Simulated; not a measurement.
Reaction (redistribution): `CC(N)[SiH2]N` + `CB[SiH3]` → `N[SiH2][SiH3]` + `CBC(C)N`

Gas-phase electronic energies from the program, PBE0-D4/def2-TZVP geometries. CCSD(T)/CBS is the MP2 limit (def2-TZVPP, def2-QZVPP) plus CCSD(T) − MP2 in def2-TZVPP, frozen cores. This one scheme is used for every species. Functionals use def2-TZVPP. B3LYP here is the variant with VWN-RPA as its local correlation; programs differ in this. One conformer a species, not always the lowest.

```csv
level,ΔE (eV)
PBE-D4,-0.31
PBE0-D4,-0.31
PBE,-0.32
B3LYP,-0.29
CCSD(T)/def2-TZVPP,-0.26
SCS-MP2/def2-QZVPP,-0.24
MP2/CBS(def2),-0.25
CCSD/CBS(def2),-0.26
```

What does CCSD(T)/CBS give? (Best estimate.)

Computed: -0.26 eV. The listed levels differ from it by -0.05, -0.05, -0.06, -0.03, 0.00, 0.02, 0.01, 0.00 eV.

Largest T1 diagnostic among the species: 0.012.

CCSD(T)/CBS has its own doubt, a few kJ/mol and more with outer-core shells, so smaller differences from it don't rank the levels.

Wall times of runs on species here: CCSD(T)/def2-TZVPP single point (4 runs), 6.5 s to 15 min each. They ran on 2 to 4 threads of Arm Neoverse V1 or Arm Neoverse V2 (where recorded), plus one NVIDIA H100 GPU for one of the runs. Some shared hosts and GPUs; development build.
